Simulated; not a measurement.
These are the eigenvalues of the occupied orbitals of an atom or ion with whole-number occupations (eV). All-electron calculation, scalar-relativistic Kohn-Sham, PBE, spin-unpolarised, spherical densities, point nucleus. Program: a radial shooting solver on a logarithmic mesh with Libxc functionals.

orbital  eigenvalue
1s        -146574.6
2s        -31198.90
2p        -25714.58
3s        -10605.72
3p        -9098.566
3d        -8007.269
4s        -4969.443
4p        -4419.968
4d        -3986.057

Which element is it, and in what charge state? The configuration may be excited.

Answer. Z = 100, fermium, charge +61: Fm61+ in [Kr] 4d3. The list shows which subshells hold electrons but not how many an open one holds; the 1s level, -5386.5 hartree, gives Z - s = 103.8 by -(Z - s)^2/2, which with screening and relativity narrows Z to a few neighbours, and the depths of the outer levels then fix element, charge and occupations together.

Run time: the calculation behind this needed 0.1 s of wall time on one thread (processor not recorded).
